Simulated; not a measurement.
Dynamic dipole polarisability and lines of the copper ion Cu25+, [He] 2s2. Method: non-relativistic Kohn-Sham, LB94 model potential, spin-unpolarised, spherical densities, point nucleus; computed with a radial shooting solver on a logarithmic mesh with Libxc functionals. Time-dependent linear response with the Hartree and adiabatic LDA kernel, continuum included through the Sternheimer equations. Lines are the poles of the dipole polarisability below minus the highest occupied eigenvalue, found on a grid refined at the orbital gaps; the lowest seven at most are given, and weak or close lines can be missed. The first line takes the name of the lowest orbital gap if no other gap lies below it; otherwise a line is named after a gap within 0.6 % of it, if that gap stands alone.

photon energy (eV)  alpha (bohr^3)
0                          0.01287
39.999                     0.01758
279.99                  -0.0005674
519.98                   0.0001986
759.97                   0.0004324
999.97                   0.0006914
1240.0                    0.001571
1479.9                   -0.002037
1719.9                  -0.0001336
1959.9                  -0.0003687
2199.9                  -0.0004666

Lines (eV, oscillator strength): 76.343 (16.24 nm, 2s-2p), f = 0.0980; 1390.9 (0.8914 nm, 2s-3p), f = 0.772; 1853.3 (0.6690 nm, 2s-4p), f = 0.189; 2064.4 (0.6006 nm, 2s-5p), f = 0.0779; 2178.5 (0.5691 nm, 2s-6p), f = 0.0405; 2247.2 (0.5517 nm, 2s-7p), f = 0.0239; 2291.8 (0.5410 nm, unassigned), f = 0.0154. Higher lines, where found, are left out when the end of the mesh affects them. Those listed give 100 % of the static polarisability (sum of f/w^2). Orbital energy gaps for comparison: 2s-2p 54.735 eV; 2s-3p 1393.0 eV; 2s-4p 1854.0 eV; 2s-5p 2064.7 eV; 2s-6p 2178.7 eV.

Cost: the run behind this took 0.98 s of wall time on one thread (processor not recorded).
